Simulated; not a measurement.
The Si3–H4 bond of H4PbSi (SMILES [SiH3][PbH]) is stretched (multiplicity 1, the rest rigid).
Geometry at rest (charge 0, multiplicity 1):
| atom | x (Å) | y (Å) | z (Å) |
|---|---|---|---|
| Pb | 0.0126 | 0.3548 | 0.3307 |
| H | -0.4305 | 1.4750 | -1.0801 |
| Si | -0.0332 | -1.7270 | -1.4655 |
| H | 0.9531 | -1.4987 | -2.5576 |
| H | -1.3757 | -1.8428 | -2.0994 |
| H | 0.2809 | -3.0511 | -0.8638 |

Frozen-core correlation. Filled d and f shells under p-block atoms count as core.

The values were computed with an electronic-structure code (Gaussian basis) for Hartree–Fock, density functionals and correlated methods. Values without a source in brackets are computed. In def2 rows elements past Kr take small-core potentials, without spin–orbit coupling.

Energies above the point at 1.489 Å (the B3LYP-D3(BJ) bond length), FIC-MRCISD+Q on CASSCF(2,2)/def2-TZVPP (kcal/mol): 5.54 at 1.340 Å; 3.59 at 1.638 Å; 86.72 at 4.765 Å.

**Question.** Take the last value as the depth D of a Morse curve D(1 − e^(−a(R − R₀)))², fit a and R₀ to the two near points, and test it at 2.010 and 2.606 Å.

**Answer.** 
With D = 86.7, both near points (counted from the curve's value at 1.489 Å) are met by a = 1.52 Å⁻¹ and R₀ = 1.489 Å, so k = 2Da² = 400 kcal/(mol Å²). The curve then gives 26.0 and 57.8 kcal/mol; the level itself gives 26.9 and 62.3, so Morse is off by -0.9 and -4.5.

The program is an electronic-structure code.
